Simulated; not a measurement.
Reactions of C$_{2}$H$_{6}$AlN, SMILES `C[C](=N)[AlH2]`.

Gas-phase electronic energies from the program, PBE0-D4/def2-TZVP geometries. CBS: MP2 limit from def2 TZ/QZ plus the TZ coupled-cluster correction, frozen cores. This one scheme is used for every species. Double bonds are as drawn, so ΔE can hold a change between cis and trans. Functionals use def2-TZVPP. Elements past krypton have def2 core potentials. For Br, In outer-core shells are correlated without core-valence functions, which leaves a few kJ/mol of doubt a bond. Scalar relativity is left out up to krypton. One conformer a species, not always the lowest.

```
                                                                       reaction  CCSD/CBS(def2) (kJ/mol)  PBE0-D4 (kJ/mol)  ωB97X-V (kJ/mol)  B2PLYP (kJ/mol)  CCSD(T)/CBS(def2) (kJ/mol)
                   `C[C](=N)[AlH2]` + `N[SiH2]F` → `F[SiH2][NH][AlH2]` + `CC=N`                     -120              -114              -117             -119                        -118
          `C[C](=N)[AlH2]` + `CC(O)O[SiH3]` → `CC(O)[O][AlH2]` + `CC(=N)[SiH3]`                      -57               -60               -59              -59                         -58
`C[C](=N)[AlH2]` + `CC[N](C)[InH][Cl]` → `CC[N](C)[AlH2]` + `C[C](=N)[InH][Cl]`                      -71               -81               -75              -79                         -71
       `C[C](=N)[AlH2]` + `O[SiH2][SiH2]O` → `CO[SiH2][SiH2]O` + `N=[CH][AlH2]`                       78                83                76               76                          81
                       `C[C](=N)[AlH2]` + `OCBCl` → `OC[BH][AlH2]` + `CC(=N)Cl`                      149               139               144              148                         149
                              `C[C](=N)[AlH2]` + CH₃NH₂ → `CNC(C)=N` + `[AlH3]`                      -24               -35               -35              -28                         -24
                    `C[C](=N)[AlH2]` + `O[SiH2]O` → `CC(=N)O[SiH2]O` + `[AlH3]`                       -9               -20               -24              -12                          -9
                      `C[C](=N)[AlH2]` + `NC(O)=S` → `NC(=S)[O][AlH2]` + `CC=N`                     -124              -114              -119             -124                        -121
            `C[C](=N)[AlH2]` + `C/C=C(\C)Br` → `C/C=[C](\[AlH2])Br` + `CC(C)=N`                      -40               -39               -39              -39                         -39
                             `C[C](=N)[AlH2]` + `OCS` → `COCS` + `N=[CH][AlH2]`                       52                54                48               49                          53
```

Largest T1 diagnostic: 0.017, for `NC(=S)[O][AlH2]`.

Wall-clock times of runs on species here (4 to 15 atoms): PBE0-D4/def2-TZVPP single point (28 runs), 0.35 to 12 s each on 2 to 4 threads, plus one NVIDIA H100 GPU for 3 of the runs; wB97X-V/def2-TZVPP single point (28 runs), 1.3 to 17 s each on 2 to 4 threads, plus one NVIDIA H100 GPU for 3 of the runs; PBE0-D4/def2-TZVP relaxation (28 runs), 1.1 s to 1.7 min each on 2 to 4 threads, plus one NVIDIA H100 GPU for 3 of the runs; CCSD(T)/def2-TZVPP single point (28 runs), 0.85 s to 8.3 min each on 2 to 4 threads, plus one NVIDIA H100 GPU for 4 of the runs; PBE0-D4/def2-TZVP vibrational analysis (19 runs), 6 s to 4.8 min each on 2 to 4 threads. They ran on various AMD EPYC, Arm Neoverse and Intel Xeon processors (where recorded). Some hosts and some GPUs were shared, and the program was a development build.
